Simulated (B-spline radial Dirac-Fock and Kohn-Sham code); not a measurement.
# Core and valence levels of U⁶⁰⁺

System: the U⁶⁰⁺ ion, configuration [Ar] 3d10 4s2 4p2; nuclear rms radius 5.8571 fm (A = 238).

The run's input, task.json:

```json
{"items": [{
  "Z": 92,
  "q": 60,
  "cfg": [[1, 0, 2], [2, 0, 2], [2, 1, 6], [3, 0, 2], [3, 1, 6], [3, 2, 10], [4, 0, 2], [4, 1, 2]],
  "A": 238,
  "rrms": 5.8571,
  "do": ["binding"]
}]}
```

Launch: `python xray_run.py task.json out`

Model: ΔSCF Dirac-Fock with Breit, self-energy and vacuum polarisation, finite nucleus, configuration average. Program: an atomic code on a B-spline grid. The model has no electron correlation. Energies are counted from the vacuum level.

All terms are in eV, carry their sign (relaxation lowers the binding energy) and add up to the binding energy; ⟨r⟩ is the mean radius of the orbital in the initial state.

```
subshell  −ε (Koopmans)  relaxation    Gaunt  retardation      QED  binding energy  ⟨r⟩ (bohr)
       K       120072.2      -61.41  -530.98        50.91  -256.26        119274.4       0.014
      L1        25507.5      -22.76   -66.11         5.24   -42.59         25381.3       0.056
      L2        24710.5      -27.92  -109.91        10.40    -3.40         24579.6       0.046
      L3        20863.7      -22.60   -70.24        16.52    -5.62         20781.8       0.056
      M1         9008.8       -4.35   -14.99         1.35   -10.43          8980.4       0.144
      M2         8655.6       -5.33   -24.08         2.04    -1.19          8627.0       0.136
      M3         7722.4       -4.02   -15.34         3.75    -1.64          7705.1       0.153
      M4         7188.2       -5.70   -11.47         1.21     0.65          7172.8       0.131
      M5         6997.8       -5.13    -8.42         1.32     0.18          6985.7       0.136
      N1         4374.2       -0.47    -5.28         0.59    -3.53          4365.5       0.288
    N2,3         4016.1       -0.45    -6.23         1.24    -0.52          4010.1       0.306
```

For the deepest level, K (1s), the Breit terms make up -0.402 % of the binding energy, QED -0.215 % and orbital relaxation -0.051 %.

Going to the tabulated ground configuration of the next ion removes an electron from N2,3 (4p), computed at 4010.1 eV. NIST lists 4214 ± 10 eV as the ionisation energy of this species (theoretical), +203.85 eV from the computed value. Where a p, d or f shell is open in either ion the computed value averages over both j values and all terms, while the table refers to the lowest levels; that difference holds spin-orbit splitting (largest in heavy or highly charged ions), term energies where several electrons share open shells, and correlation, and it can reach 10 % or more.
